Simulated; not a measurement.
Consider the formal exchange of groups at the Sn–O bond: `[F][SnH2][O]C(F)(F)F` + `C=C(N)CF` → `C=[C](N)[SnH2][F]` + `FCOC(F)(F)F`.

Calculated with an electronic-structure code (gas phase, PBE0-D4/def2-TZVP geometries, no zero-point term in ΔE). CBS: MP2 limit from def2 TZ/QZ plus the TZ coupled-cluster correction, frozen cores. DFT in def2-TZVPP. Elements past krypton have def2 core potentials. For Sn outer-core shells are correlated without core-valence functions, which leaves a few kJ/mol of doubt a bond. Each species was taken in one conformer, which may not be the lowest.

(1) Is it downhill or uphill in electronic energy at CCSD(T)/CBS, and by how much? (Best estimate.)

(2) What do these levels give: r2SCAN-D4, PBE0-D4, PBE0, MP2/def2-TZVPP, CCSD/def2-TZVPP, HF/CBS(def2)? (An estimate is asked.)

Largest T1 diagnostic among the species: 0.014.

## Answers

(1) The calculation gave: Uphill: ΔE = +22.9 kcal/mol.

(2) Computed: r2SCAN-D4 22.4, PBE0-D4 21.1, PBE0 21.3, MP2/def2-TZVPP 21.8, CCSD/def2-TZVPP 21.8, HF/CBS(def2) 24.6 kcal/mol.

In def2-TZVPP, CCSD(T) changes the Hartree–Fock value by −2.5 kcal/mol (the triples alone add −0.4 kcal/mol) and MP2 changes it by −2.1 kcal/mol.

Wall-clock times of runs on species here (9 to 11 atoms): PBE0-D4/def2-TZVPP single point (4 runs), 2 to 6.5 s each on 2 to 4 threads; PBE0-D4/def2-TZVP vibrational analysis, 2.3 min on 4 threads. They ran on various AMD EPYC, Arm Neoverse and Intel Xeon processors. The hosts were shared, so the times are rough. The program was a development build.
